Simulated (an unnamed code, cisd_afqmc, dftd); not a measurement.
Species: Al₂, charge 0, triplet. Al2 (SMILES [Al][Al], triplet).
B3LYP-D3(BJ)/def2-TZVP minimum from the unnamed code:
```xyz
2

Al     0.0000     0.0000    -1.3777
Al     0.0000     0.0000     1.3777
```
Charge 0, spin multiplicity 3.

Wanted: enthalpy of formation at 298 K (by atomisation, with harmonic B3LYP-D3(BJ) thermal terms and the atoms' measured values of the G2/97 table; no spin-orbit terms), in kcal/mol. Radicals and triplets start from unrestricted determinants; spin-orbit coupling is neglected. Correlated methods leave the cores frozen. Rows without X2C or -DK are non-relativistic. The Monte Carlo rows (phaseless AFQMC, CISD trial, step 0.005/hartree) carry one-sigma bars that omit the constraint's bias. Outlying blocks are dropped, and bars are widened where a walk drifts. Over all cases where full CI ran beside it in this data, AFQMC minus full CI had a median of +0.1 mEh and passed +0.4 mEh in a tenth of the cases. CBS(X,Y): correlation extrapolated as X^-3, Hartree-Fock from the larger set (Q,5: extrapolated as (X+1)exp(-9√X)). A bracket is a step between two methods taken in the basis named. The functionals are non-relativistic, so their misses hold any scalar relativity. Double hybrids freeze cores in their MP2 part. '+ core + X2C': CCSD(T) terms for core correlation (cc-pwCVTZ, 1s frozen past Ne) and scalar relativity (cc-pVTZ-DK). Full CI freezes restricted core orbitals, also for open shells; the composite that ends in it estimates full CI at the basis-set limit. For partners of very few electrons the exact lower level stands in for a higher one. The UHF reference of Al2 ([Al][Al], triplet) is spin-contaminated (<S^2> up to 0.04 over the pure value in the sets run).

```tsv
level	program	enthalpy of formation at 298 K (kcal/mol)	difference against the last row
HF/CBS(cc-pV(Q+d)Z,cc-pV(5+d)Z)	unnamed code	138.4	15.1
PBE-D3(BJ)/def2-TZVPD	unnamed code + dftd3	117.8	-5.5
B2PLYP-D3(BJ)/def2-TZVPD	unnamed code + dftd3	124.3	1.0
B2PLYP/def2-TZVPD	unnamed code	126.2	2.9
B2GP-PLYP-D3(BJ)/def2-TZVPD	unnamed code + dftd3	122.5	-0.8
CCSD(T)/cc-pV(T+d)Z	unnamed code	125.5	2.2
CCSD(T)/CBS(cc-pV(Q+d)Z,cc-pV(5+d)Z) + core + X2C	unnamed code	124.0	0.7
CCSDT(Q)/cc-pV(5+d)Z	unnamed code	123.5	0.2
AFQMC/CISD/cc-pV(D+d)Z	cisd_afqmc	128.5 ± 0.2	5.2
CCSD(T)/CBS(cc-pV(Q+d)Z,cc-pV(5+d)Z) + [CCSDT(Q) - CCSD(T)]/cc-pV(5+d)Z + [FCI - CCSDT(Q)]/cc-pV(D+d)Z + core + X2C	unnamed code	123.3	0.0
```
